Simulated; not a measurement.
Reactions of H9NOSi3 (`O[SiH2]N[SiH2][SiH3]`).

Isolated molecules relaxed with PBE0-D4/def2-TZVP; ΔE leaves out vibrations. CBS: MP2 limit from def2 TZ/QZ plus the TZ coupled-cluster correction, frozen cores. This one scheme is used for every species, atoms too. DFT in def2-TZVPP. Open shells (•) are unrestricted, without spin–orbit coupling. Spin–orbit coupling would lower the free atoms: a little for O, Si. Bonds to Ge are less sure, by a few kJ/mol each and by 10 to 20 or more in all where they break to atoms, as the def2 sets lack core-valence functions. Scalar relativity is left out up to krypton. Each species was taken in one conformer, which may not be the lowest.

```csv
reaction,CCSD(T)/CBS(def2) (kcal/mol)
`O[SiH2]N[SiH2][SiH3]` → `N[SiH]([SiH3])O[SiH3]`,-10.3
`O[SiH2]N[SiH2][SiH3]` → `O[SiH2]N[SiH3]` + `[SiH2]`,56.2
`O[SiH2]N[SiH2][SiH3]` + CH₃OH → `C[SiH2]N[SiH2]O` + `O[SiH3]`,-45.5
`O[SiH2]N[SiH2][SiH3]` → 9 H• + N• + O• + 3 Si•,?
`O[SiH2]N[SiH2][SiH3]` → `[NH][SiH2]O`• + `[SiH2][SiH3]`•,111.8
`O[SiH2]N[SiH2][SiH3]` + `C=C[Si](N)(F)OC` → `C=C[SiH2]N[SiH2]O` + `CO[Si](N)(F)[SiH3]`,2.9
`O[SiH2]N[SiH2][SiH3]` + `CN[SiH2]O` → `CN([SiH2]O)[SiH2]O` + `N[SiH2][SiH3]`,?
`O[SiH2]N[SiH2][SiH3]` + `C=CCN` → `C=CCN[SiH3]` + `O[SiH2]N[SiH3]`,-12.4
`O[SiH2]N[SiH2][SiH3]` + `F[SiH2][O][GeH3]` → `O[SiH2]O[SiH2]F` + `[SiH3][SiH2][NH][GeH3]`,?
`O[SiH2]N[SiH2][SiH3]` + `O[Si](F)(Cl)Cl` → `[SiH3][SiH2]N[SiH2]Cl` + `O[Si](O)(F)Cl`,-4.9
```

(1) Fill in the missing values. (An estimate is asked.)

Largest T1 diagnostic: 0.015, for `[SiH2][SiH3]`•.

## Answers

(1) The program gave: `O[SiH2]N[SiH2][SiH3]` → 9 H• + N• + O• + 3 Si•: +1099.0 kcal/mol; `O[SiH2]N[SiH2][SiH3]` + `CN[SiH2]O` → `CN([SiH2]O)[SiH2]O` + `N[SiH2][SiH3]`: +2.3 kcal/mol; `O[SiH2]N[SiH2][SiH3]` + `F[SiH2][O][GeH3]` → `O[SiH2]O[SiH2]F` + `[SiH3][SiH2][NH][GeH3]`: -5.2 kcal/mol.

Wall-clock times of runs on species here (3 to 15 atoms): PBE0-D4/def2-TZVPP single point (23 runs), 0.25 to 8 s each on 2 to 4 threads, plus one NVIDIA H100 GPU for 7 of the runs; PBE0-D4/def2-TZVP vibrational analysis (13 runs), 0.9 s to 6.3 min each on 2 to 4 threads. They ran on various AMD EPYC and Arm Neoverse processors (where recorded). Some hosts and some GPUs were shared, and the program was a development build.
